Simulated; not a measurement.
CH₅NOSi (`N[SiH2]C=O`). Charge 0, multiplicity 1.

Cartesian coordinates in Å:
```
N -1.007 -0.172 -1.049
Si 0.058 0.722 -0.074
C 0.939 -0.633 0.969
O 0.601 -1.789 0.887
H -1.750 0.208 -1.606
H -1.121 -1.151 -0.837
H -0.571 1.687 0.876
H 1.087 1.487 -0.833
H 1.765 -0.357 1.667
```

(1) List the harmonic frequencies (cm⁻¹, unscaled) at PBE0-D4/def2-TZVP. (An estimate is asked.)

(2) Is this a minimum?

(3) Give the ideal-gas thermochemistry at 298.15 K and 1 bar (rigid rotor, harmonic oscillator; point group C1, symmetry number 1).

(4) And at 400, 500, 600, 800 and 1000 K?

## Answers

(1) Computed: 106, 163, 176, 268, 411, 452, 614, 706, 769, 888, 915, 929, 989, 1390, 1559, 1772, 2179, 2200, 2839, 3609, 3727.

(2) Yes, all 21 modes are real.

(3) Zero-point energy 159.5 kJ/mol; H(298) − E = 178.6 kJ/mol; entropy 322.6 J/(mol·K), of which translation 162.7, rotation 105.2, vibration 54.6; G(298) − E = 82.5 kJ/mol.

(4) 
| T (K) | H − E (kJ/mol) | S (J/mol/K) | G − E (kJ/mol) |
| --- | --- | --- | --- |
| 400 | 189.2 | 352.9 | 48.0 |
| 500 | 201.0 | 379.3 | 11.4 |
| 600 | 214.0 | 402.9 | -27.7 |
| 800 | 242.8 | 444.1 | -112.6 |
| 1000 | 274.3 | 479.2 | -205.0 |

Wall times of runs on this molecule (9 atoms): PBE0-D4/def2-TZVP relaxation, 37 s; PBE0-D4/def2-TZVP vibrational analysis, 1.9 min. They ran on 2 threads of Arm Neoverse V1. The hosts were shared with other jobs. The program was a development build.
